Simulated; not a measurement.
**One reagent, a row of partners**

Four-centre ligand exchange: SiNH₄Cl ([NH2][SiH2][Cl]) meets different reagents, and the same bond of it breaks. Each row is one chosen step, not always the lowest open to these reactants.

Gas-phase electronic energies, without zero-point energy, by CCSD(T) at an estimated basis limit (MP2 extrapolated from triple and quadruple zeta, plus CCSD(T) − MP2 in triple zeta); the program, def2-TZVPP and QZVPP, frozen cores, on PBE0-D4/def2-TZVP structures. Extrapolation: Hartree–Fock as exp(−7.88 √X), correlation as X^−2.97. All energies, in eV, count from the separated reactants, without counterpoise correction; the start and end structures are the complexes reached by relaxing down from the saddle, and deeper ones may exist. Brackets give SMILES, or, where every atom is bracketed, only which atoms are joined. Steps whose reference was doubtful or whose search ended elsewhere are left out.

| reactants | products | broken | formed | start structure | saddle | end structure | saddle by PBE0-D4/TZ |
| --- | --- | --- | --- | --- | --- | --- | --- |
| SiNH₄Cl ([NH2][SiH2][Cl]) + HF | SiH₂ClF ([F][SiH2][Cl]) + NH₃ | F–H, N–Si | F–Si, H–N | -0.273 | 0.589 | -1.028 | 0.405 |
| SiNH₄Cl ([NH2][SiH2][Cl]) + H₂ | SiH₃Cl ([SiH3][Cl]) + NH₃ | H–H, N–Si | H–N, H–Si | -0.032 | 2.319 | 0.213 | 2.025 |
| SiNH₄Cl ([NH2][SiH2][Cl]) + CH₄ | CH₅ClSi ([CH3][SiH2][Cl]) + NH₃ | C–H, N–Si | C–Si, H–N | -0.068 | ? | 0.477 | 2.668 |

(1) What is the height of the saddle for SiNH₄Cl ([NH2][SiH2][Cl]) + CH₄? (To be estimated.)

(2) How do the PBE0-D4 saddles lie against the coupled-cluster estimate?

The T1 diagnostic stays at or below 0.011.

For scale, one of the runs: CCSD(T)/def2-TZVPP, 258 basis functions, launched by `dft run in.yaml --threads 4 --pin off --events-out ev --progress --plain --max-ram 9574MiB`. Hardware: 4 CPU threads of an Arm Neoverse V2, shared host. Wall time 120 s; peak host memory 5.7 GiB.

## Answers

(1) The calculation gives: 2.922 eV relative to the separated reactants, the highest of the series; above its start structure the barrier is 2.922 − (-0.068) ≈ 2.990 eV.

(2) All lower, by 0.184 to 0.293 eV.
